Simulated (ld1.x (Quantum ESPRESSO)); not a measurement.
## Lu: TM pseudisation with PBEsol, scalar-relativistic reference atom.

lutetium (Lu), norm-conserving Troullier–Martins (Kleinman–Bylander form), made with ld1.x (Quantum ESPRESSO) 7.5 (PBEsol, scalar-relativistic). Core [Kr] 4d10, reference 4f14 5s2 5p6 5d1 6s1.5 6p0 (charge +0.5). Waves: 5s (bound): rc 1.80 bohr; 5p (bound): rc 1.55 bohr; 4f (bound): rc 1.15 bohr; 5d (bound): rc 2.90 bohr. Local part: the d channel. Core correction: none.

Occupied shells without a wave of their own: 6s. They enter only through the test configuration that unscreens the potential.

All-electron outer shells of the reference configuration (PBEsol, scalar-relativistic, ld1.x):

```json
{"shell": "4p", "level (eV)": "-361.00", "outermost node (bohr)": "0.25", "outermost maximum (bohr)": "0.47"}
{"shell": "4d", "level (eV)": "-194.95", "outermost node (bohr)": "0.23", "outermost maximum (bohr)": "0.48"}
{"shell": "5s", "level (eV)": "-64.27", "outermost node (bohr)": "0.57", "outermost maximum (bohr)": "1.04"}
{"shell": "5p", "level (eV)": "-34.87", "outermost node (bohr)": "0.61", "outermost maximum (bohr)": "1.19"}
{"shell": "4f", "level (eV)": "-12.84", "outermost node (bohr)": "–", "outermost maximum (bohr)": "0.47"}
{"shell": "6s", "level (eV)": "-7.36", "outermost node (bohr)": "1.41", "outermost maximum (bohr)": "3.00"}
{"shell": "5d", "level (eV)": "-4.69", "outermost node (bohr)": "0.68", "outermost maximum (bohr)": "1.82"}
{"shell": "6p", "level (eV)": "-3.56", "outermost node (bohr)": "1.72", "outermost maximum (bohr)": "4.00"}
```

**Question.** Does this generation succeed?

**Answer.** No. ld1.x (Quantum ESPRESSO) 7.5 stopped with "run_pseudo: Errors in PS-KS equation": the pseudo-atom solver did not find the valence states with the expected number of nodes, which is the usual sign of a ghost state. Before that it printed "Warning: n=2, l=0 expected 1 nodes, found 2".

Cost: the calculation behind this lasted 1.5 s of wall time on one thread (processor not recorded).
